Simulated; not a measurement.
Results of a calculation; reference values are marked as such.
Species: Kr V. Configuration: [Ar] 3d10 4s1.5 4p2 4f0.5 (fractional occupations, a model configuration).

Code: a radial shooting solver on a logarithmic mesh with Libxc functionals. Model: Dirac Kohn-Sham, PBE, spin-unpolarised, spherical densities, finite nucleus; open shells fill j = l - 1/2 first; Fermi nuclear charge, rms radius 4.1884 fm.

Energy parts (eV):
total: -75779.002
kinetic: 77826.647
electron-nucleus: -181189.338
Hartree: 30160.351
exchange-correlation: -2576.662

Orbitals (lengths in bohr, moments of r in powers of bohr):
| orbital | occ. | eigenvalue (eV) | <r^2> | <1/r> | <r^4> |
|---|---|---|---|---|---|
| 1s1/2 | 2 | -14216.31 | 0.002318 | 36.77 | 0.00001386 |
| 2s1/2 | 2 | -1925.476 | 0.03964 | 8.229 | 0.002720 |
| 2p1/2 | 2 | -1746.149 | 0.03038 | 8.198 | 0.001861 |
| 2p3/2 | 4 | -1692.295 | 0.03181 | 7.913 | 0.002022 |
| 3s1/2 | 2 | -324.8471 | 0.3221 | 2.717 | 0.1638 |
| 3p1/2 | 2 | -261.4526 | 0.3314 | 2.603 | 0.1842 |
| 3p3/2 | 4 | -253.5041 | 0.3442 | 2.536 | 0.1985 |
| 3d3/2 | 4 | -142.9508 | 0.3693 | 2.295 | 0.2833 |
| 3d5/2 | 6 | -141.6335 | 0.3742 | 2.277 | 0.2907 |
| 4s1/2 | 1.5 | -75.7762 | 2.261 | 0.9481 | 7.584 |
| 4p1/2 | 2 | -59.7414 | 2.770 | 0.8488 | 11.64 |
| 4p3/2 | 0 | -58.7159 | 2.852 | 0.8341 | 12.32 |
| 4f5/2 | 0.5 | -18.6854 | 11.96 | 0.3598 | 226.0 |
| 4f7/2 | 0 | -18.6837 | 11.96 | 0.3597 | 226.1 |

The highest occupied level is 4f5/2 at -18.685 eV. The configuration is held as typed, so some empty levels lie below it. The density falls to 0.001 e/bohr^3 at r = 3.58 bohr.

The run behind this needed 0.1 s (wall time) on one thread of Arm Neoverse V2. The host was shared with other jobs.
